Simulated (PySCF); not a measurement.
## AcCl: energy against distance

Set-up: PySCF, spin-free X2C with a Gaussian nucleus, basis sets Ac ANO-RCC-VDZP, Cl ANO-RCC-VDZP. Energies in eV from Ac (6d1 7s2) + Cl in their ground configurations at the same level. State: singlet, about 0.1 electrons in the 5f shell (Mulliken).

Curves on a restricted Hartree–Fock reference rise too fast on stretching and do not dissociate correctly.

```json
{"R (Å)": "2.377", "RHF-CCSD": "-4.535"}
{"R (Å)": "2.482", "RHF-CCSD": "-4.928"}
{"R (Å)": "2.562", "RHF-CCSD": "-5.078"}
{"R (Å)": "2.641", "RHF-CCSD": "-5.136"}
{"R (Å)": "2.720", "RHF-CCSD": "-5.125"}
{"R (Å)": "2.826", "RHF-CCSD": "-5.032"}
{"R (Å)": "2.958", "RHF-CCSD": "-4.833"}
{"R (Å)": "3.116", "RHF-CCSD": "-4.526"}
```

Problem. Put a parabola through the three lowest points of the RHF-CCSD curve and estimate Re, k and ωe (reduced mass 30.3 u; 1 eV/Å² = 0.16022 mdyn/Å; ωe = 1302.8·√(k/μ) cm⁻¹).

Solution. Through R = 2.562, 2.641, 2.72 Å the second-order coefficient is 5.53 eV/Å², so Re ≈ 2.668 Å, k ≈ 1.77 mdyn/Å and ωe ≈ 315 cm⁻¹. A polynomial fit of higher order to the unrounded RHF-CCSD energies gives Re = 2.665 Å, k = 1.61 mdyn/Å, ωe = 300 cm⁻¹; anharmonicity and rounding make the difference.

The higher-order fit for each curve: RHF-CCSD: Re = 2.665 Å, ωe = 300 cm⁻¹, De = 5.14 eV.

Correlated steps freeze 39 core orbitals. Correlated levels converge slowly with the basis: in double zeta they bind strong bonds too weakly, by up to about 1 eV, and carry superposition errors of some tenths. These are scalar-relativistic numbers at best; spin–orbit coupling would shift them, the dissociation energy most. Where the molecule has an RHF reference, its open-shell atoms are computed with UHF.
